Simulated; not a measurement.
Fractional charge and spin in the 7s shell of moscovium: the spin-up occupation runs from 0 to 1 and the spin-down occupation from 0 to 1; the fullest corner is Mc, [Rn] 5f14 6d10 7p(up 1.5, down 1.5) 7s(up 1, down 1). Method: scalar-relativistic Kohn-Sham, PBEsol, spin-polarised, spherical densities, point nucleus; computed with a radial shooting solver on a logarithmic mesh with Libxc functionals. Energy (eV) above the fullest corner. The planes named below are the two flat planes that join the four corners, with an edge along up + down = one added electron.

down \ up       0    0.25     0.5    0.75       1
0          56.109  46.961  38.423  30.485  23.137
0.25       46.961  38.468  30.573  23.266  16.534
0.5        38.423  30.573  23.309  16.619  10.488
0.75       30.485  23.266  16.619  10.530   4.983
1          23.137  16.534  10.488   4.983   0.000

Corners above the fullest one (they belong to Mc+ and the next ion): (up 1, down 0) 23.137 eV, (up 0, down 1) 23.137 eV, (up 0, down 0) 56.109 eV. With half an added electron in each spin the energy lies 0.172 eV from the planes, and with half an added electron in spin up alone -1.200 eV. The planes are only a guide here: the flat-plane condition holds for ground states with one frontier orbital, while this shell lies below other occupied shells, so the corners above the fullest one are inner-hole states and not the ground states of those ions.

Run times: 15 timed runs behind this needed 0.43 to 0.44 s of wall time each (median 0.43 s), on one thread (processor not recorded).
